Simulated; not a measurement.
C₂H₇NSn, SMILES `C=[N][SnH2][CH3]`. Total charge 0; spin multiplicity 1. Sn: def2 effective core potential. All single points use the PBE0-D4/def2-TZVP geometry. It is one conformer, not always the lowest.

```xyz
11

C     0.242    1.972   -1.306
N     0.121    1.526   -0.137
Sn    0.714   -0.402    0.278
C    -1.001   -1.403    1.053
H     0.660    1.420   -2.166
H    -0.084    2.997   -1.535
H     1.285   -1.101   -1.186
H     1.965   -0.293    1.436
H    -1.383   -0.849    1.911
H    -1.776   -1.452    0.287
H    -0.743   -2.415    1.366
```

(1) What is the dipole moment at B3LYP/def2-TZVPP? (Best estimate.)

(2) And with PBE, r2SCAN, ωB97M-V? (Estimate.)

(3) Give the Mulliken charges with B3LYP, PBE, ωB97M-V in def2-TZVPP. (Estimate.)

Results:

(1) Computed: 1.34 D, with components (-0.10, -1.13, -0.71) D in this frame, pointing from negative to positive charge.

(2) The program gave: PBE 1.25 D, r2SCAN 1.30 D, ωB97M-V 1.40 D.

(3) The calculation gave: 
| atom | B3LYP | PBE | ωB97M-V |
| --- | --- | --- | --- |
| C1 | -0.11 | -0.10 | -0.09 |
| N2 | -0.40 | -0.35 | -0.42 |
| Sn3 | 0.86 | 0.77 | 0.73 |
| C4 | -0.58 | -0.57 | -0.61 |
| H5 | 0.07 | 0.06 | 0.08 |
| H6 | 0.09 | 0.08 | 0.10 |
| H7 | -0.16 | -0.15 | -0.12 |
| H8 | -0.14 | -0.13 | -0.10 |
| H9 | 0.13 | 0.13 | 0.15 |
| H10 | 0.12 | 0.12 | 0.14 |
| H11 | 0.12 | 0.12 | 0.14 |

B3LYP here is the variant with VWN-RPA as its local correlation; programs differ in this.

Wall-clock times of runs on this molecule (11 atoms): PBE0-D4/def2-TZVPP single point, 2.4 s; wB97M-V/def2-TZVPP single point, 9.5 s; PBE0-D4/def2-TZVP relaxation, 22 s. They ran on 4 threads of Arm Neoverse V2. The hosts were shared, and the program was a development build.
